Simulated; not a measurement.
Relaxation path of Al2H3N (drawn as [NH2][AlH][Al]). Level of theory: PBE/def2-TZVP, restricted as run.

SMILES: [NH2][AlH][Al]
```xyz
6

Al     0.6205     0.4733     0.0062
N     -1.2318     0.0107     0.0764
Al     2.3319    -1.3104    -0.2653
H      1.0673     2.0021     0.1218
H     -1.3429    -0.6658     0.8643
H     -1.4450    -0.5100    -0.8034
```
Charge 0, spin multiplicity 1.

Energy above the end point at the optimiser's evaluations (trial steps that it rejected included):

```csv
evaluation,kcal/mol
1,21.51
2,14.34
3,13.11
4,12.82
5,12.68
6,12.48
7,11.03
8,7.94
9,5.04
10,2.23
11,0.97
12,1.11
13,0.28
14,0.02
15,0.01
16,0.00
17,0.00
18,0.00
```

Distances along the way (Å):

```
evaluation  Al1–Al3  Al1–N2  N2–H6
----------  -------  ------  -----
1              2.49    1.91   1.04
4              2.82    1.86   1.03
7              2.83    1.83   1.03
11             2.79    1.81   1.03
14             2.79    1.80   1.02
18             2.79    1.80   1.02
```

Outcome: the intended bonds are there; minimum (Cs). Another start of this set ends 30.5 kcal/mol lower at this level ([Al][NH][AlH2]; Cs).
